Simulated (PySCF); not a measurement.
The aim was a calculation of Cl₄Ti, charge -1, doublet, at a GFN2-xTB geometry (such geometries of metal compounds can be far from the true shape) (the multiplicity is a formal guess) with HF/6-31G (PySCF).

Input for PySCF:
```python
from pyscf import gto, scf

mol = gto.Mole()
mol.atom = '''
    Ti    0.000000   -0.000000    0.000000
    Cl    1.758945   -0.555594   -1.203551
    Cl    0.639216    0.497104    2.048267
    Cl   -0.986866    1.748349   -0.905803
    Cl   -1.411295   -1.689859    0.061087
'''
mol.basis = '6-31g'
mol.charge = 0
mol.spin = 1
mol.verbose = 4
mol.build()

mf = scf.UHF(mol)
mf.kernel()
```

The log (banner, timings and long lists left out):

```
Traceback (most recent call last):
  File "input.py", line 15, in <module>
  File "site-packages/pyscf/gto/mole.py", line 2604, in build
  File "site-packages/pyscf/gto/mole.py", line 2392, in nelec
RuntimeError: Electron number 90 and spin 1 are not consistent
Note mol.spin = 2S = Nalpha - Nbeta, not 2S+1
```

Q: What went wrong, and how is it mended?

A: The charge was typed as 0. The program stops before any SCF cycle: `RuntimeError: Electron number 90 and spin 1 are not consistent`. Mend: charge=-1.
```diff
 mol.basis = '6-31g'
-mol.charge = 0
+mol.charge = -1
 mol.spin = 1
```
The mended run converges to -2686.61041 Eh.
